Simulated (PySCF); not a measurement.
Mt⁸⁶⁺ (meitnerium, charge +86) across methods

[Ar] 3d5, high-spin 6S determinant. Computed with PySCF 2.14 in an even-tempered Gaussian basis (16 s from 33 bohr⁻², ratio 2.5; 13 p from 43 bohr⁻², ratio 2.5; 7 d from 43 bohr⁻², ratio 2.5; 4 f from 160 bohr⁻², ratio 2.7; 3 g from 240 bohr⁻², ratio 2.7), with scalar relativity by spin-free X2C-1e.

```
method   E (hartree)  mean ε 3p α (eV)  mean ε 3p β (eV)  mean ε 3d α (eV)  Σ⟨r²⟩ (bohr²)   ⟨S²⟩
   LDA     -34544.65          -14069.7          -14023.4          -12639.0         0.2008  8.750
r2SCAN     -34568.69          -14098.1          -14037.2          -12652.8         0.2007  8.750
   UHF  -34561.54374          -14234.1          -14125.9          -12762.5         0.2007  8.750
  MN15     -34601.67          -14037.0          -14035.7          -12636.1         0.2008  8.750
  PBE0     -34568.82          -14114.8          -14052.8          -12671.9         0.2007  8.750
 TPSSh     -34568.79          -14095.1          -14040.1          -12653.1         0.2007  8.750
   PBE     -34570.85          -14074.3          -14027.5          -12641.0         0.2007  8.750
```

Spin-orbit coupling, which splits the p, d and f shells strongly at this Z, is absent. Spin-orbit coupling is strong in this species (close to jj coupling), so the high-spin LS determinant is a model state, not a physical level.
